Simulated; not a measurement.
A set of 12 reactions (group exchange), with CCSD(T)/CBS values in kJ/mol:

```
                                                                                     reaction     ΔE
                                            `[SiH3]OC[TeH]` + `C=C` → `C=CC[TeH]` + `O[SiH3]`  -66.1
`C=[CH][Ga]([NH2])[SiH3]` + `O[Si](O)(F)[SiH3]` → `C=C[SiH2][Si](O)(O)F` + `[NH2][GaH][SiH3]`    2.6
                                  `N#[C][GaH2]` + `CC(C)(C)CO` → `C[C](C)([GaH2])CO` + `CC#N`   21.7
                                 `F[CH2][InH][SiH3]` + `C=NC` → `C=NC[SiH3]` + `F[CH2][InH2]`   43.1
                                       `B[SiH](Br)N=C` + `C=CSC` → `BC(=C)SC` + `C=N[SiH2]Br`  -35.7
                                      `[SiH3]O[SiH](Cl)Cl` + CH₄ → `C[SiH](Cl)Cl` + `O[SiH3]`  123.2
                                             `C[CH](S)[SbH2]` + SiH₄ → `[SiH3][SbH2]` + `CCS`  -59.1
                                                `[SeH][SnH3]` + `CNC` → `CNC[SeH]` + `[SnH4]`  125.4
                         `B[NH][AlH][O]C` + `O/C=C(\O)F` → `B/C(O)=C(\O)F` + `C[O][AlH][NH2]`   69.6
                                  `C=C=C[SiH](C)F` + `N[SiH3]` → `C[SiH](F)[SiH3]` + `C=C=CN`  138.9
              `[F][Ge]([F])([Cl])[Br]` + `C#CC(=C)O` → `C#[C][Ge]([F])([F])[Cl]` + `C=C(O)Br`  101.0
                                                            `N[Si]S` + `CC` → `CC[Si]S` + NH₃  119.5
```

Isolated molecules relaxed with PBE0-D4/def2-TZVP; ΔE leaves out vibrations. CBS: MP2 limit from def2 TZ/QZ plus the TZ coupled-cluster correction, frozen cores. Small cases extrapolate CCSD(T) itself. Double bonds are as drawn, so ΔE can hold a change between cis and trans. DFT in def2-TZVPP. B3LYP here is the variant with VWN-RPA as its local correlation; programs differ in this. Elements past krypton have def2 core potentials. For Br, Ga, Ge, In, Sb, Se, Sn, Te outer-core shells are correlated without core-valence functions, which leaves a few kJ/mol of doubt a bond. Scalar relativity is left out up to krypton. One conformer a species, not always the lowest. Close contacts that the SMILES don't draw, and that count in the energies: O···Ga 2.22 Å in `C[C](C)([GaH2])CO`; Br···B 2.40 Å in `B[SiH](Br)N=C`.

Task: Give the mean, mean absolute and largest difference (level minus CCSD(T)/CBS, kJ/mol) for: r2SCAN-D4, PBE0-D4, B3LYP-D4, ωB97X-V, B2PLYP, PBE, r2SCAN, SCS-MP2/def2-TZVPP, CCSD/def2-TZVPP, MP2/def2-QZVPP, SCS-MP2/def2-QZVPP, HF/CBS(def2), MP2/CBS(def2), CCSD/CBS(def2). (Best estimate.)

Result: the program gave:
| level | mean | mean absolute | largest |
| --- | --- | --- | --- |
| r2SCAN-D4 | -1.3 | 7.3 | 14.8 |
| PBE0-D4 | -3.2 | 8.6 | -20.9 |
| B3LYP-D4 | -0.9 | 6.4 | 10.9 |
| ωB97X-V | -1.8 | 4.4 | -8.8 |
| B2PLYP | -0.6 | 3.4 | -8.2 |
| PBE | -4.5 | 12.9 | -33.4 |
| r2SCAN | -1.4 | 7.5 | 14.9 |
| SCS-MP2/def2-TZVPP | -0.2 | 5.3 | -9.5 |
| CCSD/def2-TZVPP | -0.9 | 3.0 | -10.3 |
| MP2/def2-QZVPP | 0.4 | 3.7 | 13.3 |
| SCS-MP2/def2-QZVPP | 0.5 | 4.5 | 10.1 |
| HF/CBS(def2) | 1.9 | 12.1 | -33.9 |
| MP2/CBS(def2) | 0.7 | 3.9 | 13.8 |
| CCSD/CBS(def2) | 0.4 | 1.8 | -4.1 |

The largest T1 diagnostic in the set is 0.015, for `[NH2][GaH][SiH3]` (customary mark 0.02).

CCSD(T)/CBS is a level of theory with its own doubt, and the functionals carry their triple-zeta basis error, so these figures describe this set and don't rank the functionals.

Wall times of runs on species here (4 to 18 atoms): PBE0-D4/def2-TZVPP single point (47 runs), 0.25 to 6 s each on 2 to 4 threads, plus one NVIDIA H100 GPU for 4 of the runs; r2SCAN-D4/def2-TZVPP single point (47 runs), 0.6 to 11 s each on 2 to 4 threads, plus one NVIDIA H100 GPU for 4 of the runs; wB97X-V/def2-TZVPP single point (47 runs), 0.75 to 15 s each on 2 to 4 threads, plus one NVIDIA H100 GPU for 4 of the runs; PBE0-D4/def2-TZVP relaxation (47 runs), 0.85 s to 3.1 min each on 2 to 4 threads, plus one NVIDIA H100 GPU for 4 of the runs; CCSD(T)/def2-QZVPP single point (13 runs), 3.9 s to 4.8 min each on 2 to 4 threads, plus one NVIDIA H100 GPU for 5 of the runs; PBE0-D4/def2-TZVP vibrational analysis (34 runs), 1.7 s to 6.8 min each on 2 to 4 threads. They ran on various AMD EPYC, Arm Neoverse and Intel Xeon processors (where recorded). Some hosts and some GPUs were shared, and the program was a development build.
